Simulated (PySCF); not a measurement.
Ga(F)2(OH)(SH2) (F₂GaH₃OS), SMILES S.[OH][Ga]([F])[F] (of its parts, which are bonded in the computed structure), neutral, multiplicity 1. Atoms are numbered in the order given.

```xyz
8

Ga     0.4257     0.1833    -0.2072
F      0.9970     1.5404     0.7435
F      1.1991    -1.3662     0.1028
O     -0.2641     0.4607    -1.8283
H     -0.1675     1.3702    -2.1288
S     -1.7062    -0.6031     0.9289
H     -2.2398    -0.8235    -0.2954
H     -1.1441    -1.8329     0.9958
```
Charge 0, spin multiplicity 1.

The structure is a stationary point at PBE0-D3(BJ)/def2-SVP. The values are those of a single conformer.

Two levels are set side by side: PBE/pcSseg-1 (PySCF) and HF/pcSseg-1 (PySCF). GIAO shifts against CFCl3 (¹⁹F), H2O (¹⁷O), H2S (³³S), TMS (¹H) at the same level; non-relativistic, no solvent, atoms listed together averaged. Differences are taken from unrounded values.

```tsv
quantity	PBE
δ(¹⁷O) of O4 (ppm)	52.6
δ(¹H) of H5 (ppm)	1.61
δ(³³S) of S6 (ppm)	64.5
```

Q: These are the PBE values. What does HF give? (An estimate is asked for; the answer gives what the named calculation found.)

A: 
```tsv
quantity	HF	PBE minus HF
δ(¹⁷O) of O4 (ppm)	-4.0	56.6
δ(¹H) of H5 (ppm)	1.37	0.24
δ(³³S) of S6 (ppm)	26.0	38.5
```

Rough cost on one machine, each run with all the roots and properties that it gave: HF against PBE within a factor of 2.
